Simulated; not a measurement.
All-electron atom: Sg3+ in [Rn] 5f14 6d1 6f2 (not the ground configuration). All-electron calculation, scalar-relativistic Kohn-Sham, TASK exchange with Perdew-Wang LDA correlation, spin-polarised, spherical densities, finite nucleus; open shells are filled with parallel spins first (spin-orbit coupling, left out, can overturn this in heavy ions); meta-GGA in the generalised Kohn-Sham scheme; Fermi nuclear charge, rms radius 5.97 fm (estimated from 0.836 A^(1/3) + 0.57 fm). Program: a radial shooting solver on a logarithmic mesh with Libxc functionals.

Local quantities along the radius. ELF = 1/(1 + alpha^2) is the electron localisation function; alpha = (tau - tau_W)/tau_unif compares the Pauli kinetic energy density with that of the uniform gas (summed over spins). tau is taken from the large components.

```
   r/bohr * ELF (the largest magnitude, 1, reaches the edge; | marks zero)
 0.001067 |                                                      *
 0.001469 |                                                      *
 0.002039 |                                                      *
 0.002808 |                                                      *
 0.003867 |                                                      *
 0.005369 |                                                    *
 0.007393 |                                                *
  0.01026 |                                *
  0.01413 |                  *
  0.01946 |                       *
  0.02702 |                                     *
  0.03721 |                                       *
  0.05165 |                       *
  0.07113 |                      *
  0.09796 |                                     *
    0.136 |                         *
   0.1873 |                      *
   0.2579 |                                      *
    0.358 |                    *
    0.493 |                          *
   0.6844 |                                 *
   0.9425 |                         *
    1.298 |                            *
    1.802 |                 *
    2.481 | *
    3.417 |  *
    4.744 |  *
    6.533 |*
    9.068 *
```

On this mesh the ELF has minima near r = 0.014, 0.061, 0.16, 0.42, 0.94 bohr, which separate the shells, and maxima near 0.032 (0.75), 0.098 (0.69), 0.26 (0.71), 0.58 (0.64), 1.3 (0.53).

The calculation behind this took 0.4 s (wall time) on one thread (processor not recorded).
